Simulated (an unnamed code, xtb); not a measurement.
One start relaxed at several levels (xtb for GFN2-xTB, else the unnamed code in def2-TZVP; the unnamed code runs restricted): C2H4Ge2, drawn as [CH3][Ge]1=[CH][Ge]1.

```xyz
8

C      0.1393    -1.1483     1.0967
Ge    -1.3031     2.3788    -0.6910
C      0.0625     1.3299    -1.5811
Ge    -0.2172     0.3881    -0.0946
H     -0.2113    -2.0388     0.5348
H     -0.3930    -0.9927     2.0427
H      1.2399    -1.2176     1.1828
H      0.6831     1.3007    -2.4902
```
Charge 0, spin multiplicity 1.

Bonds are judged by distance (1.2 times the sum of covalent radii, 1.32 for bridging hydrogen, 1.5 where pieces are held stiffly; atoms across a flat four-ring of two O, N, S or halogen bridges, and doubly bridged s-block atoms, are not joined).

| level | first stationary point | lowering from it (kcal/mol) | final structure | point group | C–Ge bonds (Å) | Ge–Ge bonds (Å) | C–H bonds (Å) | lowest mode (cm⁻¹) | rough cost (core-s, shared machine) |
|---|---|---|---|---|---|---|---|---|---|
| GFN2-xTB | minimum | 0.0 | lost Ge–Ge (bonds: 3 C–Ge, 4 C–H) | Cs | 1.800 to 2.046 | - | 1.080 to 1.090 | 46 | - |
| PBE | minimum | 0.0 | same bonds | Cs | 1.874 to 1.993 | 2.459 | 1.093 to 1.098 | 63 | 400 |
| B3LYP (VWN5) | minimum | 0.0 | same bonds | Cs | (withheld) | (withheld) | (withheld) | 66 | 700 |

Task: Estimate the withheld B3LYP (VWN5) entries.

Result: 
- B3LYP (VWN5), C–Ge bonds (Å): 1.879 to 1.996
- B3LYP (VWN5), Ge–Ge bonds (Å): 2.492
- B3LYP (VWN5), C–H bonds (Å): 1.085 to 1.090

GFN2-xTB: Another start of this set ends 4.10 kcal/mol lower at this level (bonds 1 C–C, 2 C–Ge, 2 C–H, 1 Ge–Ge, 4 Ge–H; C2v).
